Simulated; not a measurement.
Species: Bk XLIII. Configuration: [Kr] 4d10 4f9.

All-electron calculation, scalar-relativistic Kohn-Sham, LB94 model potential, spin-polarised, spherical densities, finite nucleus; open shells are filled with parallel spins first (spin-orbit coupling, left out, can overturn this in heavy ions); Fermi nuclear charge, rms radius 5.82 fm (estimated from 0.836 A^(1/3) + 0.57 fm). Program: a radial shooting solver on a logarithmic mesh with Libxc functionals.

Energy parts (hartree):
kinetic: 37565.0759
electron-nucleus: -75991.4391
Hartree: 7848.2854
(The LB94 potential has no energy functional, so no total or exchange-correlation energy is given.)

Orbitals (lengths in bohr, moments of r in powers of bohr; r(90%) holds 90 % of the orbital's charge):
| orbital | occ. | eigenvalue (hartree) | <r> | r(90%) |
|---|---|---|---|---|
| 1s down | 1 | -4929.888 | 0.01258 | 0.0234 |
| 1s up | 1 | -4929.887 | 0.01258 | 0.0234 |
| 2s down | 1 | -991.6354 | 0.05275 | 0.0826 |
| 2s up | 1 | -991.6258 | 0.05275 | 0.0826 |
| 2p down | 3 | -819.6217 | 0.04989 | 0.0817 |
| 2p up | 3 | -819.6133 | 0.04989 | 0.0817 |
| 3s up | 1 | -299.5928 | 0.1359 | 0.200 |
| 3s down | 1 | -299.5530 | 0.1359 | 0.200 |
| 3p up | 3 | -252.3322 | 0.1411 | 0.211 |
| 3p down | 3 | -252.2708 | 0.1410 | 0.211 |
| 3d up | 5 | -214.7647 | 0.1286 | 0.198 |
| 3d down | 5 | -214.7272 | 0.1285 | 0.198 |
| 4s up | 1 | -119.6085 | 0.2864 | 0.408 |
| 4s down | 1 | -119.2341 | 0.2866 | 0.408 |
| 4p up | 3 | -103.6362 | 0.3074 | 0.441 |
| 4p down | 3 | -103.2879 | 0.3077 | 0.441 |
| 4d up | 5 | -89.07898 | 0.3121 | 0.457 |
| 4d down | 5 | -88.73732 | 0.3126 | 0.458 |
| 4f up | 7 | -74.79913 | 0.2932 | 0.442 |
| 4f down | 2 | -74.46301 | 0.2934 | 0.443 |

The highest occupied level is 4f down at -2026.2 eV. Spin moment in Bohr magnetons: 5. The spin density at the nucleus is -42.7 e/bohr^3 (1s 0.3, 2s 10.8, 3s -151.7, 4s 97.8). Summed over all electrons, <r^2> = 3.228 bohr^2, which gives a Langevin (diamagnetic) susceptibility term of -2.56 x 10^-6 cm^3/mol. For comparison, the ionisation energy in NIST's Atomic Spectra Database is 1970 eV (theoretical). In exact Kohn-Sham theory the highest level is minus the ionisation energy, but local and semilocal functionals leave it too shallow, through self-interaction and a potential that decays too fast; potentials with the right tail come closer.

Timing: the calculation behind this took 0.27 s of wall time on one thread (processor not recorded).
